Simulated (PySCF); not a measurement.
All of these have the formula C5H10F2Si. Method used: TDDFT CAM-B3LYP/def2-SVPD, vertical, gas phase, core orbitals frozen in the response in PySCF. Geometries: GFN2-xTB; one conformer of each isolated species. Triplets are in the Tamm–Dancoff approximation.

A. `C/C(CF)=C(/[SiH3])CF`
B. `CCC1C[Si](F)(F)C1`
C. `FC(F)[C@H]1CC[SiH2]C1`

Lowest singlet levels (six at most, fewer where fewer were computed) with oscillator strengths:

1. 163 nm (f 0.004); 159 nm (f 0.023); 149 nm (f 0.022); 146 nm (f 0.056); 144 nm (f 0.058); 141 nm (f 0.007); T1 7.07 eV
2. 158 nm (f 0.010); 153 nm (f 0.087); 149 nm (f 0.064); 148 nm (f 0.015); 145 nm (f 0.002); 142 nm (f 0.002); T1 7.39 eV
3. 196 nm (f 0.329); 186 nm (f 0.004); 178 nm (f 0.007); 162 nm (f 0.015); 158 nm (f 0.005); 157 nm (f 0.002); T1 3.91 eV

Task: Match each spectrum to its molecule.

Result: 1 = B, 2 = C, 3 = A.
- A: S1 at 6.33 eV, HOMO→LUMO (97%); Löwdin shares by element: HOMO carbon 72% or more (atoms not listed hold the other 28%); LUMO carbon 56% or more, silicon 11% (atoms not listed hold the other 33%); HOMO -8.85 and LUMO 0.29 eV.
- B: S1 at 7.62 eV, HOMO→LUMO+4 (37%), HOMO→LUMO+2 (27%), HOMO→LUMO+3 (15%); Löwdin shares by element: HOMO carbon 54% or more, silicon 21% (atoms not listed hold the other 25%); LUMO silicon 33%, carbon 14% or more, fluorine 6% or more (atoms not listed hold the other 47%); HOMO -9.69 and LUMO 1.09 eV.
- C: S1 at 7.87 eV, HOMO→LUMO (85%); Löwdin shares by element: HOMO carbon 54% or more, silicon 22% (atoms not listed hold the other 24%); LUMO silicon 30%, carbon 16% or more, hydrogen 6% or more (atoms not listed hold the other 49%); HOMO -9.86 and LUMO 1.11 eV.

Without π bonds the low states are Rydberg-like; a valence basis with one diffuse set may place them up to an eV too high.

Time and hardware: 3 timed runs behind this (TDDFT CAM-B3LYP/def2-SVPD; inputs of 18 atoms) took 87 s to 2.2 min of wall time each, on one thread of Arm Neoverse N1 or Arm Neoverse V1. The hosts were shared, so the times are rough.
